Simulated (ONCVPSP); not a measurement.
# Pseudopotential generation for As: ONCV, LDA (Perdew-Wang 92), scalar-relativistic.

ONCVPSP 4.0.1 was run on this input:

```
# ATOM AND REFERENCE CONFIGURATION
# atsym  z   nc   nv     iexc    psfile
  As 33.00    5    3  -001012      upf
#
#   n    l    f
    1    0    2.00
    2    0    2.00
    2    1    6.00
    3    0    2.00
    3    1    6.00
    3    2   10.00
    4    0    2.00
    4    1    3.00
#
# PSEUDOPOTENTIAL AND OPTIMIZATION
# lmax
    2
#
#   l,   rc,      ep,       ncon, nbas, qcut
    0    1.25    0.00    4    8    5.90
    1    2.00    0.00    4    8    4.10
    2    1.25    0.00    4    9   13.10
#
# LOCAL POTENTIAL
# lloc, lpopt,  rc(5),   dvloc0
    4    5    1.10    0.00
#
# VANDERBILT-KLEINMAN-BYLANDER PROJECTORs
# l, nproj, debl
    0    2    2.30
    1    3    2.00
    2    3    1.80
#
# MODEL CORE CHARGE
# icmod, fcfact, rcfact
    0    0.00    0.00
#
# LOG DERIVATIVE ANALYSIS
# epsh1, epsh2, depsh
   -3.00    5.00    0.02
#
# OUTPUT GRID
# rlmax, drl
    6.00    0.01
#
# TEST CONFIGURATIONS
# ncnf
    4
# nvcnf
#   n    l    f
    3
    3    2   10.00
    4    0    2.00
    4    1    2.00
#
    3
    3    2   10.00
    4    0    2.00
    4    1    1.00
#
    3
    3    2   10.00
    4    0    2.00
    4    1    0.00
#
    3
    3    2   10.00
    4    0    0.00
    4    1    5.00
#
```

Command:

```bash
oncvpsp.x < As.dat > As.out
```

The program printed (shortened: citation, most of the input echo, consistency checks and plot data are left out):

```
ONCVPSP  (Optimized Norm-Conservinng Vanderbilt PSeudopotential)
scalar-relativistic version 4.0.1

#   n    l    f        energy (Ha)
    1    0    2.00    -4.2992226E+02
    2    0    2.00    -5.4548410E+01
    2    1    6.00    -4.7883406E+01
    3    0    2.00    -6.9640222E+00
    3    1    6.00    -4.9029637E+00
    3    2   10.00    -1.5029494E+00
    4    0    2.00    -5.4020248E-01
    4    1    3.00    -1.9630392E-01

Reference configufation results
  iterations    23
  all-electron total energy (Ha)   -2.25775346D+03

Begin loop to  construct optimized pseudo wave functions
and semi-local pseudopoentials for all angular momenta

   Wellstate for l =  0  n =  5
     eigenvalue =   1.7598
     asymptotic potential =   2.2598
     half-point radius =  2.4229

Calculating optimized projector #   1

 for l=   0

    Fraction of norm inside rc  0.150407
    Optimizing pswf for qcut=   5.91 a_B^-1,  ecut=  17.47 Ha

optimize: ERROR ps0norm > uunorm, code will stop
```

The run stopped because the continuity conditions at rc already need more norm inside rc than the all-electron wave has, so norm conservation cannot be met.

The run took about 0.32 s on one core of a shared server CPU.
